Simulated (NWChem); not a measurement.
# CH7BS; SMILES of its parts BC.S

```xyz
10

B     -0.7734    -0.7091     0.0000
H     -1.4485    -0.6160     1.0159
H     -1.4485    -0.6160    -1.0159
C      0.4065    -1.7881     0.0000
H      1.0544    -1.7409    -0.8925
H     -0.0463    -2.7947     0.0000
H      1.0544    -1.7409     0.8925
S     -0.0043     1.1706     0.0000
H      0.9327     1.1220     0.9773
H      0.9327     1.1220    -0.9773
```
Atoms are numbered in this order, from 1.

Coordinates come from a PBE0/def2-SVP optimisation.

Question: Give the principal values of the shielding tensors (ppm) of B1, C4, S8 from BHandHLYP/pcSseg-1, GIAO (NWChem), with their diamagnetic and paramagnetic parts as GIAO splits them.

Answer: 
| atom | σ11 | σ22 | σ33 | isotropic | diamagnetic | paramagnetic |
|---|---|---|---|---|---|---|
| B1 | 93.3 | 123.3 | 135.3 | 117.3 | 188.9 | -71.6 |
| C4 | 167.3 | 174.6 | 186.5 | 176.1 | 250.1 | -73.9 |
| S8 | 407.4 | 626.9 | 673.4 | 569.2 | 1055.5 | -486.3 |
